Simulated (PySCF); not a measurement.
A PySCF script (with the pyscf-properties extension) for the NMR shieldings of SMILES C=[C](SC)[GaH][O]C, C4H9GaOS, on a GFN2-xTB geometry:

```python
import basis_set_exchange as bse
import numpy as np
from pyscf import gto, dft
from pyscf.prop import nmr

atoms = """
C    -0.766249   -1.272387   -0.405423
C    -0.745486    0.007045   -0.057681
S    -2.093309    1.113596    0.085260
C    -3.543999    0.099470   -0.351475
Ga    0.858084    1.121000    0.424756
O     2.419743    0.445728    0.411393
C     3.765664    0.022707    0.447902
H    -1.659937   -1.824901   -0.655993
H     0.167049   -1.819271   -0.444997
H    -4.407563    0.750490   -0.269348
H    -3.439706   -0.258052   -1.370975
H    -3.629931   -0.726347    0.347654
H     0.706936    2.624011    0.819690
H     4.385064    0.767690    0.951638
H     4.135278   -0.116491   -0.570750
H     3.840763   -0.925344    0.985986
"""
names = dict.fromkeys(["C", "S", "Ga", "O", "H"], "pcSseg-1")
basis = {el: gto.basis.parse(bse.get_basis(n, elements=[el], fmt="nwchem")) for el, n in names.items()}
mol = gto.M(atom=atoms, basis=basis, charge=0, verbose=0)
mf = dft.RKS(mol, xc="PBE0")
mf.grids.level = 2
mf.grids.alignment = dft.numint.BLKSIZE   # the property module wants whole blocks of grid points
mf.conv_tol = 1e-9
mf.kernel()

calc = nmr.RKS(mf)   # GIAO
C = mf.mo_coeff
Co = C[:, mf.mo_occ > 0]
resp = mf.gen_response(singlet=True, hermi=2)
def vind(x):   # induced exchange potential for any number of trial vectors
    d = np.einsum("pi,xij,qj->xpq", C, 2 * x.reshape(-1, C.shape[1], Co.shape[1]), Co, optimize=True)
    return np.einsum("xpq,pi,qj->xij", resp(d - d.transpose(0, 2, 1)), C, Co, optimize=True).ravel()
mo1, _ = nmr.rhf.solve_mo1(calc, with_cphf=vind)
sigma = calc.kernel(mo1)
for i, s in enumerate(sigma):   # ppm
    w = np.linalg.eigvalsh((s + s.T) / 2)
    print("%2d %-2s iso %8.1f  s11 %8.1f  s22 %8.1f  s33 %8.1f" % (i, mol.atom_pure_symbol(i), w.mean(), *w))
```

Q: Give the expected output.

A: 
```
 0 C  iso     71.1  s11    -32.7  s22     74.6  s33    171.3
 1 C  iso     30.4  s11    -68.1  s22      3.5  s33    155.7
 2 S  iso    450.9  s11    261.5  s22    442.1  s33    649.1
 3 C  iso    168.3  s11    153.6  s22    167.8  s33    183.5
 4 Ga iso   1451.3  s11   1282.0  s22   1419.4  s33   1652.6
 5 O  iso    271.5  s11    151.3  s22    243.6  s33    419.5
 6 C  iso    125.2  s11     93.5  s22     98.9  s33    183.3
 7 H  iso     26.3  s11     24.0  s22     24.1  s33     30.7
 8 H  iso     26.0  s11     23.0  s22     24.2  s33     30.8
 9 H  iso     29.6  s11     24.7  s22     26.8  s33     37.2
10 H  iso     29.5  s11     24.8  s22     27.2  s33     36.5
11 H  iso     29.5  s11     24.8  s22     27.2  s33     36.5
12 H  iso     26.1  s11     19.4  s22     21.8  s33     37.2
13 H  iso     27.1  s11     22.7  s22     24.8  s33     33.7
14 H  iso     27.2  s11     22.9  s22     24.7  s33     34.1
15 H  iso     27.2  s11     22.7  s22     24.9  s33     34.0
```

These numbers come from an equivalent density-fitted implementation of the same equations, which agrees with the script to about 0.01 ppm for H and up to a few tenths of a ppm for heavy atoms, so last digits may differ.

Relativistic effects, spin–orbit coupling among them, are left out; they matter for Ga and for the light atoms bonded to it.

Size and cost of the density-fitted run: 195 basis functions, 76 s wall time on 1 thread of an Arm Neoverse N1, shared host; peak memory 0.99 GiB.
